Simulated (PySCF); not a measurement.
An unknown gives this computed stick spectrum. Level of theory: TDDFT CAM-B3LYP/def2-SVPD, vertical, gas phase, core orbitals frozen in the response in PySCF. Geometries: GFN2-xTB, one conformer each.

```json
{"state": "S1", "ν̃ (cm⁻¹)": "42680", "f": "0.018", "main configurations (H = HOMO, L = LUMO)": "H→L (85%), H→L+1 (9%)"}
{"state": "S2", "ν̃ (cm⁻¹)": "44240", "f": "0.021", "main configurations (H = HOMO, L = LUMO)": "H→L+1 (77%), H→L (9%), H→L+2 (8%)"}
{"state": "S3", "ν̃ (cm⁻¹)": "47090", "f": "0.0036", "main configurations (H = HOMO, L = LUMO)": "H-1→L (93%)"}
{"state": "S4", "ν̃ (cm⁻¹)": "51960", "f": "0.032", "main configurations (H = HOMO, L = LUMO)": "H→L+2 (68%), H→L+4 (11%)"}
{"state": "S5", "ν̃ (cm⁻¹)": "54980", "f": "0.026", "main configurations (H = HOMO, L = LUMO)": "H-2→L (80%)"}
{"state": "S6", "ν̃ (cm⁻¹)": "56660", "f": "0.025", "main configurations (H = HOMO, L = LUMO)": "H→L+3 (37%), H→L+4 (32%), H-1→L+1 (9%)"}
{"state": "S7", "ν̃ (cm⁻¹)": "59710", "f": "0.031", "main configurations (H = HOMO, L = LUMO)": "H-1→L+2 (66%), H-1→L+4 (17%)"}
{"state": "S8", "ν̃ (cm⁻¹)": "59980", "f": "0.208", "main configurations (H = HOMO, L = LUMO)": "H-1→L+1 (72%)"}
```

Triplets computed (Tamm–Dancoff): 3.93, 4.68, 5.38 eV.

Problem. Which structure fits? All have the formula C5H6F3P.
A. `CCC1=C(C(F)(F)F)P1`
B. `C/C=C/P=C/C(F)(F)F`
C. `C1CPCC=1C(F)(F)F`

Solution. A. Its S1 lies at 5.29 eV; the nearest of the others has S1 at 5.98 eV. S1 is HOMO→LUMO (85%), HOMO→LUMO+1 (9%). Löwdin shares by element: HOMO phosphorus 44%, carbon 36% or more, hydrogen 13% or more; LUMO carbon 76% or more (atoms not listed hold the other 24%). At the same level the other candidates give, for their lowest levels:
- `FC(F)(F)C1=CCPC1`: 5.98 eV (f 0.001); 6.60 eV (f 0.036); 6.73 eV (f 0.033); 6.99 eV (f 0.187); 7.32 eV (f 0.009); T1 4.23 eV; HOMO -8.77, LUMO 0.45 eV
- `C/C=C/P=C/C(F)(F)F`: 4.56 eV (f 0.009); 4.83 eV (f 0.459); 6.45 eV (f 0.037); 6.62 eV (f 0.000); 6.81 eV (f 0.209); T1 2.58 eV; HOMO -8.65, LUMO -1.33 eV

The values belong to the conformer `[CH3:1][CH2:2][C:3]1=[C:4]([C:5]([F:6])([F:7])[F:8])[PH:9]1`: C1–C2–C3–C4 -1°, C3–C4–C5–F6 2°.

Cost: 3 timed runs behind this (TDDFT CAM-B3LYP/def2-SVPD; inputs of 15 atoms) took 51 s to 2.5 min of wall time each, on one thread of Arm Neoverse V1 (where recorded). Some hosts were shared with other jobs.
